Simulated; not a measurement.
Molecule: CF, net charge 1, singlet state. 
Structure (B3LYP-D3(BJ)/def2-TZVP minimum search):
```
C
F 1 1.1559
```
Charge +1, spin multiplicity 1.

Task: Give the harmonic wavenumbers at B3LYP-D3(BJ)/def2-TZVP (finite differences of forces, unscaled).

Result: 1788 cm⁻¹. Zero-point energy 2.6 kcal/mol.

Task: From these and the geometry, give the ideal-gas thermochemistry at 298.15 K and 1 atm (rigid rotor, harmonic oscillator).

Result: Point group C∞v, rotational symmetry number 1. Rotational constants 51.4, 51.4 GHz. S(trans) 36.23, S(rot) 11.52, S(vib) 0.00, S(elec, spin only) 0.00, S 47.7 cal/(mol K). H(298) - H(0) 2.07 kcal/mol; G - E(el) -9.6 kcal/mol.
